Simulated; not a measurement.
Results of a calculation; reference values are marked as such.
All-electron atom: neutral actinium in [Rn] 6d1 7s2. Code: a radial shooting solver on a logarithmic mesh with Libxc functionals. Model: Dirac Kohn-Sham, PW91, spin-unpolarised, spherical densities, point nucleus; open shells are shared between the two j in proportion to 2j + 1.

Radial electron density D(r) = 4 pi r^2 rho(r):

r (bohr),D(r) (e/bohr)
0.002045,47.95
0.002817,67.90
0.003879,91.35
0.005342,114.7
0.007356,131.5
0.01013,135.3
0.01395,126.5
0.01921,119.3
0.02667,134.1
0.03673,163.6
0.05058,166.7
0.06965,140.6
0.09592,148.0
0.1321,162.3
0.1819,114.2
0.2505,104.6
0.3478,109.8
0.4789,58.22
0.6595,36.24
0.9083,25.50
1.251,12.40
1.723,7.222
2.372,3.439
3.267,1.429
4.535,0.7215
6.245,0.2281
8.6,0.03267
11.84,0.001589

D(r) has 4 maxima, at r = 0.00935, 0.0441, 0.123, 0.308 bohr, and minima at 0.0189, 0.0779, 0.220 bohr, inside which lie 2.05, 10.93, 30.20 electrons.

Timing: the calculation behind this took 0.29 s of wall time on one thread (processor not recorded).
